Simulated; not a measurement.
## Molecular dynamics of CH₅AlCl₂

Input file:

```yaml
crystal:
  periodic: [false, false, false]
  atoms:
    - { symbol: Al, position_ang: [-0.4508, 0.3217, 0.4919] }
    - { symbol: H, position_ang: [1.3059, 0.4054, 1.4527] }
    - { symbol: C, position_ang: [-0.1003, 0.1514, -1.4392] }
    - { symbol: Cl, position_ang: [-1.7203, 1.3184, 1.6964] }
    - { symbol: H, position_ang: [0.9892, -0.5032, 1.6376] }
    - { symbol: Cl, position_ang: [0.0096, -1.9641, 1.6449] }
    - { symbol: H, position_ang: [0.8699, -0.3373, -1.5559] }
    - { symbol: H, position_ang: [-0.0675, 1.0933, -1.9891] }
    - { symbol: H, position_ang: [-0.8358, -0.4856, -1.9394] }
magnetization:
  spin_polarized: true
basis:
  gaussian: { orbitals: def2-SVP }
hamiltonian:
  xc: pbe0
  dispersion: d4
md:
  timestep: 0.5
  n_steps: 150
  ensemble: nve
  temperature: 1000.0
  initial_velocities: maxwell_boltzmann
  seed: 640844
```

Run as:

```bash
$ dft run input.yaml --threads 2 --pin off --max-ram 3072MiB --backend cpu --events-out ev --progress --plain --runs-dir out
```

It starts from a rough guess of a transition structure, not a stationary point.

Output, in part (step lines, the closing report, with atoms numbered from 0):

```
md step     0: t =     0.00 fs  T =  1000.0 K  F+E_penalty+E_count = -32739.51629097 eV  E_kin = 0.904820 eV  conserved = -32738.61147098 eV  (27 SCF iters)
[... lines left out ...]
Total energy: -32740.05929460 eV, -1203.1749870675 hartree
Atom 0 at    -0.704362    -0.054930     0.463626 Å, force     0.475399    -1.253926     1.424764 eV/Å
Atom 1 at     2.068405     2.960319     2.718826 Å, force    -0.319120     2.290566    -1.579332 eV/Å
Atom 2 at     0.014343     0.343395    -1.253254 Å, force     0.236349    -2.423731    -1.307672 eV/Å
Atom 3 at    -1.545667     1.406588     1.724020 Å, force    -0.023645    -0.253959    -0.079016 eV/Å
Atom 4 at     1.972640     3.675965     2.227421 Å, force     0.304716    -2.302614     1.572687 eV/Å
Atom 5 at    -0.087510    -2.036686     1.505079 Å, force    -0.743523     2.015722    -1.184751 eV/Å
Atom 6 at     0.281039     1.310952    -1.652755 Å, force    -0.134122     0.736872     0.140790 eV/Å
Atom 7 at    -0.320590    -0.313097    -2.127911 Å, force    -0.252571     0.853587     0.941316 eV/Å
Atom 8 at     0.954986    -0.216592    -1.072575 Å, force     0.456517     0.337483     0.071214 eV/Å
Dipole moment:     0.021715     0.165410    -0.565013 e Å
```

The steps, from the saved trajectory:

```tsv
time (fs)	T (K)	potential energy less start (eV)	conserved less start (meV/atom)
0.0	1000	0.000	0.00
2.5	730	0.248	0.36
5.0	872	0.114	-0.17
7.5	637	0.333	0.51
10.0	969	0.027	-0.08
12.5	919	0.077	0.39
15.0	1273	-0.250	-0.34
17.5	1332	-0.303	-0.30
20.0	1306	-0.274	0.30
22.5	1642	-0.583	-0.26
25.0	1740	-0.669	0.06
27.5	1822	-0.741	0.21
30.0	2025	-0.928	-0.05
32.5	1926	-0.833	0.54
35.0	1799	-0.723	0.07
37.5	1540	-0.488	0.04
40.0	1145	-0.126	0.61
42.5	1317	-0.289	-0.29
45.0	1181	-0.160	0.45
47.5	1680	-0.617	-0.26
50.0	1887	-0.806	-0.35
52.5	1888	-0.802	0.21
55.0	1954	-0.866	-0.39
57.5	1865	-0.788	-0.62
60.0	1314	-0.280	0.48
62.5	1461	-0.422	-0.52
65.0	1341	-0.311	-0.28
67.5	1311	-0.278	0.32
70.0	1674	-0.613	-0.41
72.5	1605	-0.547	0.06
75.0	1602	-0.543	0.21
```

All steps were run. The conserved energy stayed within 0.73 meV per atom of its start (net change 0.21 meV per atom), so the integration is sound. The system heated up, since it started high on the potential surface and ran downhill. A run of 0.075 ps of so small a system gives no equilibrium averages. The orbitals stay closed-shell, which can raise the energy where a bond breaks towards radicals; this wasn't checked here.

The step under study would form Al1–Cl6, H2–H5 and break Al1–H2, H5–Cl6. These pairs go: Al1–Cl6 2.60 → 2.32 Å, H2–H5 0.98 → 0.87 Å, Al1–H2 2.00 → 4.68 Å, H5–Cl6 1.76 → 6.12 Å. In the last frame they stand as after the step (other bonds may differ from the relaxed reactants and products). It ends as CH3AlCl2 + H2. Pairs count as bonded within 1.25 times the sum of covalent radii (0.12 Å more for H–H).

Last frame:

```xyz
9
Properties=species:S:1:pos:R:3
Al -0.704 -0.055 0.464
H 2.068 2.960 2.719
C 0.014 0.343 -1.253
Cl -1.546 1.407 1.724
H 1.973 3.676 2.227
Cl -0.087 -2.037 1.505
H 0.281 1.311 -1.653
H -0.321 -0.313 -2.128
H 0.955 -0.217 -1.073
```

Time of the run: 15 min on 2 CPU threads of a shared host.
